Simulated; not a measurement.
Input (r2SCAN/def2-TZVP):

Input:
```yaml
crystal:
  periodic: [false, false, false]
  atoms:
    - {symbol: Cu, position_ang: [-0.00000000, -0.00000000, -0.04943660]}
    - {symbol: H, position_ang: [0.00000000, 0.00000000, 1.43366134]}
basis:
  gaussian:
    orbitals: def2-TZVP
hamiltonian:
  xc: {name: r2SCAN}
relax: {f_tol: 0.003, max_steps: 100}
```

Output:

```
Functional definition: r2SCAN
integrals: 0.01 GiB planned
497 factors; their error is unknown
mean field: 0.12 GiB planned
mean field evaluation 1: about -44652.3316 eV, gradient 5.8e1 eV
mean field evaluation 2: about -44490.8452 eV, gradient 4.1e2 eV
mean field evaluation 4: about -44655.2569 eV, gradient 1.9e1 eV
mean field evaluation 8: about -44655.8062 eV, gradient 1.2e-1 eV
mean field evaluation 16: about -44655.7785 eV, gradient 1.2e-5 eV
mean field -44655.77850811 eV, -1641.0695913994 hartree, gradient 1.2e-5 eV, S^2 0.000000; 0 other end points of the search recorded, 0 dependent functions left out
the calculation of the forces begins
reference -44655.77852042 eV, -1641.0695918516 hartree; 15, 15 occupied and 36, 36 virtual orbitals, 497 factors
relax step   1: F+E_penalty+E_count = -44655.77850811 eV  Δ(F+E_penalty+E_count) = +0.000e0 eV  max|allowed force component| = 2.788e-1 eV/Å  Δτ_max = 0.0000 Å  (26 SCF iters, accepted)
these checks for a lower state are left out or cut short: starts, cluster_reference, orbital_swaps, neighbouring_geometries, increment
integrals: 0.01 GiB planned
497 factors; their error is unknown
mean field: 0.12 GiB planned
mean field -44655.78084188 eV, -1641.0696771635 hartree, gradient 1.4e-5 eV, S^2 0.000000; 0 other end points of the search recorded, 0 dependent functions left out
the calculation of the forces begins
reference -44655.78085421 eV, -1641.0696776166 hartree; 15, 15 occupied and 36, 36 virtual orbitals, 497 factors
relax step   2: F+E_penalty+E_count = -44655.78084188 eV  Δ(F+E_penalty+E_count) = -2.334e-3 eV  max|allowed force component| = 1.330e-1 eV/Å  Δτ_max = 0.0057 Å  (25 SCF iters, accepted)
these checks for a lower state are left out or cut short: starts, cluster_reference, orbital_swaps, neighbouring_geometries, increment
integrals: 0.01 GiB planned
497 factors; their error is unknown
mean field: 0.12 GiB planned
mean field -44655.78149781 eV, -1641.0697012687 hartree, gradient 1.3e-5 eV, S^2 0.000000; 0 other end points of the search recorded, 0 dependent functions left out
the calculation of the forces begins
reference -44655.78151016 eV, -1641.0697017226 hartree; 15, 15 occupied and 36, 36 virtual orbitals, 497 factors
relax step   3: F+E_penalty+E_count = -44655.78149781 eV  Δ(F+E_penalty+E_count) = -6.559e-4 eV  max|allowed force component| = 3.637e-3 eV/Å  Δτ_max = 0.0050 Å  (25 SCF iters, accepted)
these checks for a lower state are left out or cut short: starts, cluster_reference, orbital_swaps, neighbouring_geometries, increment
integrals: 0.01 GiB planned
497 factors; their error is unknown
mean field: 0.12 GiB planned
mean field evaluation 32: about -44655.7815 eV, gradient 8.0e-6 eV
mean field -44655.78149826 eV, -1641.0697012853 hartree, gradient 8.7e-6 eV, S^2 0.000000; 0 other end points of the search recorded, 0 dependent functions left out
the calculation of the forces begins
reference -44655.78151061 eV, -1641.0697017392 hartree; 15, 15 occupied and 36, 36 virtual orbitals, 497 factors
relax step   4: F+E_penalty+E_count = -44655.78149826 eV  Δ(F+E_penalty+E_count) = -4.513e-7 eV  max|allowed force component| = 8.131e-4 eV/Å  Δτ_max = 0.0002 Å  (18 SCF iters, accepted)
integrals: 0.01 GiB planned
497 factors; their error is unknown
mean field: 0.12 GiB planned
mean field -44655.78149826 eV, -1641.0697012853 hartree, gradient 1.4e-5 eV, S^2 0.000000; 1 other end points of the search recorded, 0 dependent functions left out
the calculation of the forces begins
reference -44655.78151061 eV, -1641.0697017392 hartree; 15, 15 occupied and 36, 36 virtual orbitals, 497 factors
Total energy: -44655.78151061 eV, -1641.0697017392 hartree
Atom 0 at    -0.000000    -0.000000    -0.038917 Å, force    -0.000000     0.000000     0.000813 eV/Å
Atom 1 at     0.000000     0.000000     1.423142 Å, force    -0.000000     0.000000    -0.000813 eV/Å
Dipole moment:     0.000000     0.000000    -0.515635 e Å
```
